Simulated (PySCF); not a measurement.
H3BFNO, singlet, at the geometry optimised at the base level. Base run: PBE0/STO-3G, frequencies (PySCF).

Input for PySCF:
```python
from pyscf import gto, scf, dft
from pyscf.hessian import thermo

mol = gto.Mole()
mol.atom = '''
    B     0.02953394   -0.01253934    0.00476828
    F     1.29822965   -0.31211160   -0.28465309
    O    -0.54347216   -0.39768882    1.21140858
    H     0.17473368   -0.89333946    1.72163522
    N    -0.77856304    0.70786178   -0.90569662
    H    -1.76001157    0.95358301   -0.71069504
    H    -0.44874004    1.03793574   -1.82429604
'''
mol.basis = 'sto-3g'
mol.verbose = 3
mol.build()

mf = dft.RKS(mol)
mf.xc = 'pbe0'
mf.kernel()
hess = mf.Hessian().kernel()
freq = thermo.harmonic_analysis(mf.mol, hess)
thermo.dump_normal_mode(mf.mol, freq)
th = thermo.thermo(mf, freq['freq_au'], 298.15, 101325)
thermo.dump_thermo(mf.mol, th)
```

Variants of this job, named by their change:

```json
[
 {"change": "base", "lowest frequency (cm⁻¹, imaginary negative)": "286", "highest frequency (cm⁻¹)": "3985", "ZPE (kcal/mol)": "32.26", "G - E (kcal/mol)": "15.52", "S (cal/mol/K)": "67.6", "symmetry number": "1"},
 {"change": "geometry = the start, not optimised at this level", "lowest frequency (cm⁻¹, imaginary negative)": "-785", "highest frequency (cm⁻¹)": "4531", "ZPE (kcal/mol)": "30.70", "G - E (kcal/mol)": "14.26", "S (cal/mol/K)": "64.7", "symmetry number": "1"},
 {"change": "basis, same geometry = cc-pVDZ", "lowest frequency (cm⁻¹, imaginary negative)": "…", "highest frequency (cm⁻¹)": "…", "ZPE (kcal/mol)": "…", "G - E (kcal/mol)": "…", "S (cal/mol/K)": "…", "symmetry number": "1"},
 {"change": "temperature (K) = 1500", "lowest frequency (cm⁻¹, imaginary negative)": "286", "highest frequency (cm⁻¹)": "3985", "ZPE (kcal/mol)": "32.26", "G - E (kcal/mol)": "-93.96", "S (cal/mol/K)": "108.0", "symmetry number": "1"},
 {"change": "grids.level = 5", "lowest frequency (cm⁻¹, imaginary negative)": "287", "highest frequency (cm⁻¹)": "3985", "ZPE (kcal/mol)": "32.26", "G - E (kcal/mol)": "15.53", "S (cal/mol/K)": "67.6", "symmetry number": "1"},
 {"change": "pressure (Pa) = 100", "lowest frequency (cm⁻¹, imaginary negative)": "286", "highest frequency (cm⁻¹)": "3985", "ZPE (kcal/mol)": "32.26", "G - E (kcal/mol)": "11.42", "S (cal/mol/K)": "81.4", "symmetry number": "1"},
 {"change": "geometry = optimised, then displaced by 0.05 Å", "lowest frequency (cm⁻¹, imaginary negative)": "-1482", "highest frequency (cm⁻¹)": "5171", "ZPE (kcal/mol)": "32.32", "G - E (kcal/mol)": "15.92", "S (cal/mol/K)": "64.7", "symmetry number": "1"},
 {"change": "isotope = D at atom 4", "lowest frequency (cm⁻¹, imaginary negative)": "282", "highest frequency (cm⁻¹)": "3985", "ZPE (kcal/mol)": "30.07", "G - E (kcal/mol)": "-", "S (cal/mol/K)": "-", "symmetry number": "-"},
 {"change": "temperature (K) = 600", "lowest frequency (cm⁻¹, imaginary negative)": "286", "highest frequency (cm⁻¹)": "3985", "ZPE (kcal/mol)": "32.26", "G - E (kcal/mol)": "-7.20", "S (cal/mol/K)": "82.1", "symmetry number": "1"}
]
```

Fill in the missing entries.


- basis, same geometry = cc-pVDZ, lowest frequency (cm⁻¹, imaginary negative): 435
- basis, same geometry = cc-pVDZ, highest frequency (cm⁻¹): 3518
- basis, same geometry = cc-pVDZ, ZPE (kcal/mol): 30.85
- basis, same geometry = cc-pVDZ, G - E (kcal/mol): 14.35
- basis, same geometry = cc-pVDZ, S (cal/mol/K): 65.6

Harmonic values, unscaled, for an ideal gas; the base geometry was optimised at the base level, and rows that don't name a geometry use it.
